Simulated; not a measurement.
Start from `C[CH2][Al]([OH])[Cl]` and change one atom or group to get `[OH][Al]([Cl])[Br]`.

PBE0-D4/def2-TZVP geometries, multiplicity 1. Each molecule was computed in one conformer, which needn't be the lowest.

Scalar relativity is left out up to krypton.

```json
{"property": "HOMO energy (PBE/def2-TZVPP) / eV", "`C[CH2][Al]([OH])[Cl]`": "-6.85"}
{"property": "HOMO–LUMO gap (PBE0/def2-TZVPP) / eV", "`C[CH2][Al]([OH])[Cl]`": "7.88"}
{"property": "size of the dipole moment (ωB97M-V/def2-TZVPP) / D", "`C[CH2][Al]([OH])[Cl]`": "0.74"}
{"property": "HOMO energy (ωB97M-V/def2-TZVPP) / eV", "`C[CH2][Al]([OH])[Cl]`": "-10.36"}
{"property": "HOMO–LUMO gap (PBE/def2-TZVPP) / eV", "`C[CH2][Al]([OH])[Cl]`": "5.78"}
{"property": "LUMO energy (PBE/def2-TZVPP) / eV", "`C[CH2][Al]([OH])[Cl]`": "-1.07"}
```

Question: What does the change do to each property? (Estimate.)

Answer: Computed: 
| property | `[OH][Al]([Cl])[Br]` | shift |
| --- | --- | --- |
| HOMO energy (PBE/def2-TZVPP) / eV | -7.49 | -0.64 |
| HOMO–LUMO gap (PBE0/def2-TZVPP) / eV | 7.77 | -0.11 |
| size of the dipole moment (ωB97M-V/def2-TZVPP) / D | 1.62 | 0.88 |
| HOMO energy (ωB97M-V/def2-TZVPP) / eV | -11.05 | -0.69 |
| HOMO–LUMO gap (PBE/def2-TZVPP) / eV | 5.58 | -0.20 |
| LUMO energy (PBE/def2-TZVPP) / eV | -1.91 | -0.84 |

With PBE0 the HOMO falls by 0.70 eV and the LUMO falls by 0.81 eV, so the gap narrows by about 0.11 eV. PBE moves the HOMO by -0.64 eV and ωB97M-V by -0.69 eV. The zero-point energy changes by -166.7 kJ/mol with -18 modes. Dipoles are sizes alone; their direction can turn.

Spin–orbit coupling is left out; it splits and shifts lone-pair levels of the heavy atoms by tenths of an eV.

Positive LUMOs are unbound, so they and the gaps depend on the basis.

Wall-clock times of runs on species here (5 to 11 atoms): PBE0-D4/def2-TZVPP single point (2 runs), 3 to 6 s each; B97M-V/def2-TZVPP single point (2 runs), 9 to 18 s each; wB97M-V/def2-TZVPP single point (2 runs), 11 to 23 s each; PBE0-D4/def2-TZVP relaxation (2 runs), 52 to 62 s each; PBE0-D4/def2-TZVP vibrational analysis (2 runs), 2.5 to 2.7 min each. They ran on 2 to 4 threads of Arm Neoverse V2 (where recorded). Some hosts were shared, so the times are rough. The program was a development build.
